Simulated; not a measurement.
B4+, 1 electrons, occupied as 1s0.5 2p0.5 (fractional occupations, a model configuration). All-electron calculation, non-relativistic Kohn-Sham, r2SCAN, spin-polarised, spherical densities, point nucleus; open shells are filled with parallel spins first; meta-GGA in the generalised Kohn-Sham scheme. Program: a radial shooting solver on a logarithmic mesh with Libxc functionals.

Radial electron density D(r) = 4 pi r^2 rho(r):

```
   r/bohr * D(r) (the largest magnitude, 1.4, reaches the edge; | marks zero)
  0.03209 |       *
  0.03951 |          *
  0.04904 |              *
  0.06038 |                   *
  0.07494 |                          *
  0.09226 |                                 *
   0.1136 |                                         *
    0.141 |                                                *
   0.1736 |                                                     *
   0.2154 |                                                      *
   0.2652 |                                                   *
   0.3266 |                                            *
   0.4053 |                                  *
    0.499 |                          *
   0.6144 |                     *
   0.7625 |                   *
   0.9388 |                 *
    1.165 |              *
    1.435 |        *
    1.766 |    *
    2.192 |*
    2.699 *
    3.323 *
```

D(r) has 1 maximum, at r = 0.205 bohr.

The calculation behind this took 0.04 s of wall time on one thread (processor not recorded).
